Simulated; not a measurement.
Calculated with an electronic-structure code (gas phase, PBE0-D4/def2-TZVP geometries, no zero-point term in ΔE). CBS: MP2 limit from def2 TZ/QZ plus the TZ coupled-cluster correction, frozen cores. This one scheme is used for every species. Functionals use def2-TZVPP. B3LYP here is the variant with VWN-RPA as its local correlation; programs differ in this. One conformer a species, not always the lowest.

`C[O][Al]([F])[O][SiH3]` + `O[Si]Cl` → `CO[Si]Cl` + `[OH][Al]([F])[O][SiH3]`  (substitution at a C–O bond)

| level | ΔE (eV) |
| --- | --- |
| B3LYP-D4 | -0.11 |
| CCSD/def2-TZVPP | -0.09 |
| HF/def2-QZVPP | -0.04 |
| MP2/def2-QZVPP | -0.13 |

**Question.** What does CCSD(T)/CBS give? (Estimate.)

**Answer.** The calculation gave: -0.11 eV. The listed levels differ from it by 0.00, 0.02, 0.07, -0.02 eV.

Largest T1 diagnostic among the species: 0.014.

In def2-TZVPP, CCSD(T) changes the Hartree–Fock value by −0.06 eV (the triples alone add −0.02 eV) and MP2 changes it by −0.08 eV.

CCSD(T)/CBS has its own doubt, a few kJ/mol and more with outer-core shells, so smaller differences from it don't rank the levels.

Wall times of runs on species here: PBE0-D4/def2-TZVP vibrational analysis (3 runs), 26 to 85 s each. They ran on 2 to 4 threads of Arm Neoverse V2 (where recorded). Some shared hosts; development build.
